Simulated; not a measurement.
`NC#C[SiH3]` + H₂Te → `[SiH3][TeH]` + `C#CN` at 700 K and 1 bar (ligand exchange at the Si–C bond).

Gas-phase electronic energies from the program, PBE0-D4/def2-TZVP geometries. CCSD(T)/CBS is the MP2 limit (def2-TZVPP, def2-QZVPP) plus CCSD(T) − MP2 in def2-TZVPP, frozen cores. This one scheme is used for every species. def2 core potentials past Kr. For Te outer-core shells are correlated without core-valence functions, which leaves a few kJ/mol of doubt a bond. One conformer a species, not always the lowest.

```
      species  CCSD(T)/CBS energy (Eh)  H − E (kJ/mol)  S (J/(mol·K))
 `NC#C[SiH3]`               -422.82576           227.8          433.2
         H₂Te               -268.91024            57.2          261.6
`[SiH3][TeH]`               -559.21313           131.1          368.4
       `C#CN`               -132.52893           160.3          317.0
```

H − E and S are ideal-gas, rigid-rotor, harmonic terms from PBE0-D4/def2-TZVP, for one conformer and one mirror image of each species. 1 Eh = 2625.50 kJ/mol, R = 8.31446 J/(mol·K).

Question: By hand: ΔE, ΔH, ΔS and ΔG.

Answer: ΔE = (-559.21313) + (-132.52893) − (-422.82576) − (-268.91024) = -0.00606 Eh = -15.9 kJ/mol. Δ(H − E) = 131.1 + 160.3 − 227.8 − 57.2 = 6.4, so ΔH = -9.5 kJ/mol. ΔS = 368.4 + 317.0 − 433.2 − 261.6 = -9.4 J/(mol·K). ΔG = -9.5 − 700 × (-9.4)/1000 = -2.9 kJ/mol.

Question: By hand: the equilibrium constant, and the temperature at which ΔG would vanish if ΔH and ΔS stayed fixed.

Answer: log₁₀ K = −ΔG/(RT ln 10) = 0.2. ΔG = 0 at ΔH/ΔS = 1011 K, though so small a ΔH makes that figure unsure.

TΔS isn't small against ΔH here. The sign of ΔG lies within the doubt. A doubt of 5 kJ/mol in ΔE shifts log₁₀ K by 0.4 here. Other conformers and mirror images would add mixing entropy, several J/(mol·K) or more a flexible species. Modes under 60 cm⁻¹, often nearly free rotors, make the harmonic entropy too high. These are equilibria of isolated gas molecules and say nothing of rates. Largest T1 diagnostic: 0.013 (customary marks: 0.02 for closed shells, 0.045 for open ones).

Wall-clock times of runs on species here (3 to 9 atoms): PBE0-D4/def2-TZVPP single point (4 runs), 0.25 to 2.8 s each; PBE0-D4/def2-TZVP relaxation (4 runs), 1.4 to 18 s each; MP2/def2-QZVPP single point (2 runs), 9 to 19 s each; CCSD(T)/def2-TZVPP single point (4 runs), 0.75 to 71 s each; PBE0-D4/def2-TZVP vibrational analysis (4 runs), 1.5 s to 2 min each; CCSD(T)/def2-QZVPP single point (2 runs), 3 s to 2.9 min each. They ran on 2 threads of Arm Neoverse V1 (where recorded). Some hosts were shared with other jobs. The program was a development build.
